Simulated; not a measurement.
Values are calculated unless marked as measured or tabulated.
Species: the curium ion Cm3+. Configuration: [Rn] 5f6 7s1 (not the ground configuration). Code: a radial shooting solver on a logarithmic mesh with Libxc functionals. Model: Dirac Kohn-Sham, BLYP, spin-unpolarised, spherical densities, point nucleus; open shells fill j = l - 1/2 first.

Unscreened Slater integrals over Kohn-Sham orbitals (eV). Large and small components are both included. Empty in this configuration: 5f7/2.

F0(7s1/2,7s1/2): 8.1247
F0(7s1/2,5f5/2): 10.160
G3(7s1/2,5f5/2): 0.67174
F0(7s1/2,6p3/2): 9.6591
G1(7s1/2,6p3/2): 1.3134
F0(7s1/2,6p1/2): 9.8662
G1(7s1/2,6p1/2): 0.79308
F0(7s1/2,5f7/2): 10.134
G3(7s1/2,5f7/2): 0.70026
F0(5f5/2,5f5/2): 21.503
F2(5f5/2,5f5/2): 10.733
F4(5f5/2,5f5/2): 7.0187
F0(5f5/2,6p3/2): 16.598
F2(5f5/2,6p3/2): 7.1832
G2(5f5/2,6p3/2): 4.4144
G4(5f5/2,6p3/2): 3.3208
F0(5f5/2,6p1/2): 18.340
G2(5f5/2,6p1/2): 6.1761
F0(5f5/2,5f7/2): 21.250
F2(5f5/2,5f7/2): 10.597
F4(5f5/2,5f7/2): 6.9252
G2(5f5/2,5f7/2): 10.583
G4(5f5/2,5f7/2): 6.9175
G6(5f5/2,5f7/2): 5.0801
F0(6p3/2,6p3/2): 14.541
F2(6p3/2,6p3/2): 7.9841
F0(6p3/2,6p1/2): 15.471
G2(6p3/2,6p1/2): 7.9069
F0(6p3/2,5f7/2): 16.496
F2(6p3/2,5f7/2): 7.2459
G2(6p3/2,5f7/2): 4.5917
G4(6p3/2,5f7/2): 3.4322
F0(6p1/2,6p1/2): 16.707
F0(6p1/2,5f7/2): 18.199
G4(6p1/2,5f7/2): 4.6084
F0(5f7/2,5f7/2): 21.006
F2(5f7/2,5f7/2): 10.473
F4(5f7/2,5f7/2): 6.8411
F6(5f7/2,5f7/2): 5.0225

The calculation behind this took 0.24 s on one thread (processor not recorded).
